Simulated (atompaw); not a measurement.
## PBE PAW (atompaw) dataset for thallium (Tl), scalar-relativistic all-electron reference.

```
Element                 : Tl (Z = 81)
Generator               : atompaw 4.2.0.5
Type                    : PAW
Functional              : PBE
Relativity              : scalar-relativistic
Frozen core             : [Xe] 4f14 5d10
Valence charge          : 3
Reference configuration : 6s2 6p0.5 (charge +0.5)
Partial waves           : 6s (bound): rc 2.45 bohr; 6s channel at 1.4 Ry: rc 2.90 bohr; 6p (bound): rc 2.90 bohr; 6p channel at 2.7 Ry: rc 2.90 bohr
Local potential         : vpsmatchnc scheme with l = 2 at 0 Ry, radius 2.50 bohr
Core correction         : smooth core density matched at 2.75 bohr
Augmentation charge     : sinc compensation charge, radius 2.55 bohr; PAW radius 2.90 bohr; waves and projectors: custom polynom2 7 10 vanderbiltortho
```

All-electron outer shells of the reference configuration (PBE, scalar-relativistic, ld1.x):

```tsv
shell	level (eV)	outermost node (bohr)	outermost maximum (bohr)
5d	-18.89	0.53	1.11
6s	-12.74	1.04	2.05
6p	-5.11	1.23	2.80
```

Problem. Does this generation succeed?

Solution. No. atompaw 4.2.0.5 stopped with "atompaw: The overlap operator has at least one negative eigenvalue!": the overlap operator built from these waves and projectors is not positive definite.

The atompaw run behind this lasted 8.6 s of wall time on one thread (processor not recorded).
